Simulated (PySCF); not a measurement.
## AtF: energy against distance

Set-up: At def2-SVPD with ECP60, F def2-SVPD; scalar-relativistic core potentials (PySCF 2.14). Energies in eV from At + F in their ground configurations at the same level. State: ¹Σ⁺ (singlet), closed shell.

Curves on a restricted Hartree–Fock reference rise too fast on stretching and do not dissociate correctly.

```csv
R (Å),RHF-SCS-MP2,PBE,RHF-MP2
1.763,-1.263,-1.648,-1.418
1.845,-2.085,-2.495,-2.238
1.927,-2.536,-2.972,-2.686
1.988,-2.700,-3.156,-2.847
2.050,-2.753,-3.230,-2.897
2.111,-2.725,-3.222,-2.865
2.193,-2.596,-3.122,-2.731
2.296,-2.340,-2.902,-2.468
2.419,-1.961,-2.568,-2.079
2.583,-1.420,-2.086,-1.524
```

Q: Put a parabola through the three lowest points of the RHF-SCS-MP2 curve and estimate Re, k and ωe (reduced mass 17.42 u; 1 eV/Å² = 0.16022 mdyn/Å; ωe = 1302.8·√(k/μ) cm⁻¹).

A: Through R = 1.988, 2.05, 2.111 Å the second-order coefficient is 10.7 eV/Å², so Re ≈ 2.059 Å, k ≈ 3.42 mdyn/Å and ωe ≈ 577 cm⁻¹. A polynomial fit of higher order to the unrounded RHF-SCS-MP2 energies gives Re = 2.057 Å, k = 3.35 mdyn/Å, ωe = 571 cm⁻¹; anharmonicity and rounding make the difference.

The higher-order fit for each curve: RHF-SCS-MP2: Re = 2.057 Å, ωe = 571 cm⁻¹, De = 2.75 eV; PBE: Re = 2.073 Å, ωe = 547 cm⁻¹, De = 3.24 eV; RHF-MP2: Re = 2.054 Å, ωe = 576 cm⁻¹, De = 2.90 eV.

Correlated steps freeze 5 core orbitals. Correlated levels converge slowly with the basis: in double zeta they bind strong bonds too weakly, by up to about 1 eV, and carry superposition errors of some tenths. These are scalar-relativistic numbers at best; spin–orbit coupling would shift them, the dissociation energy most. Where the molecule has an RHF reference, its open-shell atoms are computed with UHF.
